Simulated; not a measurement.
The numbers below are computed, except where a source is named.
Task: Coulomb parameter of the 6d shell of neutral roentgenium in the model configuration [Rn] 5f14 6d8.5 7s1 7p1.5, as a second difference U = [E(n + 0.5) + E(n - 0.5) - 2 E(n)] / (0.5)^2 with all orbitals relaxed. "Bare": the charge of the atom changes with n. "Screened": the 7p shell takes up the change at fixed total charge, which measures U(6d,6d) + U(7p,7p) - 2 U(6d,7p). Level of theory: scalar-relativistic Kohn-Sham, SCAN, spin-unpolarised, spherical densities, finite nucleus; meta-GGA in the generalised Kohn-Sham scheme; Fermi nuclear charge, rms radius 6.05 fm (estimated from 0.836 A^(1/3) + 0.57 fm) (a radial shooting solver on a logarithmic mesh with Libxc functionals). Estimate both.

Result: U(bare) = 8.729 eV, U(screened by 7p) = 1.958 eV, against the Slater integral F0(6d,6d) = 14.011 eV with frozen orbitals. The step up makes a negative ion, whose loosely bound charge lowers the bare value.

Cost: 5 timed runs behind this needed 0.12 to 0.23 s of wall time each (median 0.14 s), on one thread (processor not recorded).
